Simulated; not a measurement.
Kinetic energies: the exact non-interacting value of the Kohn-Sham orbitals and orbital-free approximations, as 100 (|E| - |E exact|)/|E exact|, negative where the magnitude is too small. Species: Hg [Hg]; Ac3+ [Rn]; Fr+ [Rn]. Calculated with a radial shooting solver on a logarithmic mesh with Libxc functionals: non-relativistic Kohn-Sham, PBE, spin-polarised, spherical densities, point nucleus. Every spin shell is full or empty, so the densities are truly spherical. Functionals are evaluated on that one density, not self-consistently.

| functional | Hg | Ac3+ | Fr+ |
|---|---|---|---|
| exact (hartree) | 18408.3 | 23720.0 | 22474.7 |
| Thomas-Fermi | -4.62 | -4.44 | -4.48 |
| von Weizsacker | -64.60 | -65.85 | -65.59 |
| TF + vW | +30.78 | +29.71 | +29.93 |
| TF + vW/9 | -0.69 | -0.65 | -0.65 |
| TF + vW/5 | +2.46 | +2.39 | +2.41 |
| LC94 | +0.02 | +0.04 | +0.04 |
| Perdew 92 | -0.68 | -0.64 | -0.65 |
| Pearson | -0.84 | -0.79 | -0.80 |
| DePristo-Kress | -0.20 | -0.19 | -0.18 |

Timing: 3 timed runs behind this needed 0.43 to 0.44 s of wall time each, on one thread (processor not recorded).
